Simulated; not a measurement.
Results of a calculation; reference values are marked as such.
Effect of the nuclear size on neutral thorium, [Rn] 6d2 7s2. Level of theory: Dirac Kohn-Sham, LDA (Slater exchange, Perdew-Wang correlation), spin-unpolarised, spherical densities, finite nucleus; open shells fill j = l - 1/2 first; Fermi nuclear charge, rms radius 5.7848 fm (a radial shooting solver on a logarithmic mesh with Libxc functionals). The rms radius is varied about that value; shifts are against it.

rms radius (fm)	total energy shift (eV)	density at nucleus (e/bohr^3)	1s1/2 shift (meV)	2s1/2 shift (meV)	6s1/2 shift (meV)	6p1/2 shift (meV)	7s1/2 shift (meV)	6d3/2 shift (meV)	7p1/2 (empty) shift (meV)
5.0386	-72.7	5.594e+06	-28300	-4670	-12.9	1.11	-1.12	1.14	0.441
5.2063	-56.7	5.497e+06	-22100	-3640	-10.1	0.863	-0.871	0.891	0.345
5.7848	0	5.194e+06	0.000	0.000	0.000	0.000	0.000	0.000	0.000
6.0914	31.2	5.052e+06	12200	2000	5.53	-0.473	0.478	-0.490	-0.189
6.4038	63.7	4.918e+06	24800	4090	11.3	-0.965	0.977	-1.00	-0.387

Slopes of the eigenvalues against <r^2> in GHz/fm^2, as finite differences over the two radii next to the reference (eigenvalue slopes, not the field-shift constants of lines): 1s1/2 828000, 2s1/2 137000, 6s1/2 377, 6p1/2 -32.3, 7s1/2 32.6, 6d3/2 -33.4, 7p1/2 (empty) -12.9.

Run times: 5 timed runs behind this took 0.18 s of wall time each, on one thread (processor not recorded).
